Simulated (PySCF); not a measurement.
The aim was a calculation of C$_{2}$H$_{6}$OSi (SMILES C=C[SiH2]O), singlet, at a GFN2-xTB geometry with WB97X/6-31G, TDA (PySCF).

The PySCF input:
```python
from pyscf import gto, scf, dft, tdscf

mol = gto.Mole()
mol.atom = '''
    Si    0.562075   -0.189384   -0.690142
    O     1.180600   -1.008418    0.572141
    C    -0.987410    0.774664   -0.214630
    C    -1.580636    0.725020    0.968122
    H     0.270557   -1.271422   -1.621105
    H     1.545949    0.768875   -1.208775
    H     1.375069   -0.578976    1.400430
    H    -1.424131    1.409612   -0.975774
    H    -1.200185    0.105682    1.766227
    H    -2.472831    1.286847    1.202909
'''
mol.basis = '6-31g'
mol.charge = 0
mol.spin = 0
mol.verbose = 4
mol.build()

mf = dft.RKS(mol)
mf.xc = 'wb97x'
mf.kernel()
td = mf.TDA()
td.nstates = 5
td.max_cycle = 1
td.kernel()
td.analyze()
```

What the program printed (banner, timings and long lists left out):

```
      20 -> 21       -0.21088
Excited State   2:      8.03897 eV    154.23 nm  f=0.0482
      18 -> 21       -0.20011
      19 -> 22       -0.47833
      20 -> 21       -0.22250
      20 -> 22       -0.41684
Excited State   3:      8.45671 eV    146.61 nm  f=0.0106
      19 -> 22       -0.49767
      20 -> 21        0.24372
      20 -> 22        0.42861
Excited State   4:      8.99150 eV    137.89 nm  f=0.0918
      18 -> 21        0.60592
      19 -> 21        0.10761
      19 -> 22       -0.13296
      20 -> 21        0.22146
      20 -> 22       -0.23358
Excited State   5:     10.18484 eV    121.73 nm  f=0.9995
      18 -> 21       -0.25807
      19 -> 21       -0.21702
      20 -> 21        0.54550
      20 -> 22       -0.29027

** Transition electric dipole moments (AU) **
state          X           Y           Z        Dip. S.      Osc.
  1        -0.3165     -0.1898      0.0450      0.1382      0.0254
  2        -0.1872      0.2272      0.3976      0.2448      0.0482
  3         0.1576     -0.0617     -0.1494      0.0509      0.0106
  4         0.2373      0.0142     -0.6003      0.4169      0.0918
  5         1.0397     -0.1091     -1.7067      4.0057      0.9995

** Transition velocity dipole moments (imaginary part, AU) **
state          X           Y           Z        Dip. S.      Osc.
  1        -0.0772     -0.0397      0.0011      0.0075      0.0182
  2        -0.0656      0.0443      0.0857      0.0136      0.0307
  3         0.0041     -0.0141     -0.0192      0.0006      0.0013
  4         0.0407      0.0202     -0.1252      0.0178      0.0358
  5         0.2038     -0.0338     -0.3330      0.1536      0.2736

** Transition magnetic dipole moments (imaginary part, AU) **
state          X           Y           Z
  1        -0.0392      0.0151      0.5598
  2        -0.2382      0.6878     -0.0659
  3         0.4326      0.1923     -0.0545
  4         0.1440      0.0996      0.0543
  5         0.3733      0.7682      0.3672
```

Find the mistake and give the fix.

td.max_cycle is too small. The run doesn't converge: `TD-SCF states [0, 1, 2, 3, 4] not converged.`. Mend: leave the default.
```diff
 td.nstates = 5
-td.max_cycle = 1
 td.kernel()
```
The mended run converges the five excitation energies to 7.13, 7.72, 8.19, 8.40 and 8.69 eV, against the unconverged 7.51, 8.04, 8.46, 8.99 and 10.18 eV. The ground-state SCF energy is -444.38010 Eh in both runs.
